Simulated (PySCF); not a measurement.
PySCF was given this input:
```python
from pyscf import gto, scf, dft, solvent

mol = gto.M(
    atom='''
C    -0.073882    1.119810    0.010353
S    -0.041344   -0.650098   -0.006703
H     1.309198   -0.804870    0.002888
H    -1.108580    1.459369    0.005168
H     0.444890    1.505535    0.894568
H     0.459297    1.522683   -0.857495
''',
    basis='6-31g',
    charge=1,
    spin=1,
    verbose=3,
)

mf = dft.UKS(mol)
mf.xc = 'b3lyp'
mf = mf.PCM()
mf.with_solvent.method = 'IEF-PCM'
mf.with_solvent.eps = 35.688
mf.kernel()
```

Task: What does this run give for the <S^2>, HOMO energy, number of basis functions?

Result: 
```yaml
"<S^2>": 0.752
HOMO energy: -10.21 eV
number_of_basis_functions: 30
```

These values belong to the state on which the SCF converged, which isn't shown to be the lowest.
